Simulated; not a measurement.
Results of a calculation; reference values are marked as such.
O IV, 5 electrons, occupied as [He] 2s2 2p0.75 3d0.25 (fractional occupations, a model configuration). Level of theory: non-relativistic Kohn-Sham, TPSS, spin-polarised, spherical densities, point nucleus; open shells are filled with parallel spins first; meta-GGA in the generalised Kohn-Sham scheme (a radial shooting solver on a logarithmic mesh with Libxc functionals).

X-ray form factor f0, the Fourier transform of the density (f0(0) = 5):

sin(theta)/lambda (1/angstrom)  f0 (electrons)
0.05                                     4.909
0.1                                      4.671
0.15                                     4.351
0.2                                      4.000
0.25                                     3.642
0.3                                      3.295
0.4                                      2.679
0.5                                      2.212
0.6                                      1.895
0.8                                      1.558
1                                        1.384
1.25                                     1.201
1.5                                      1.019
2                                        0.691

Run time: the calculation behind this took 0.09 s on one thread (processor not recorded).
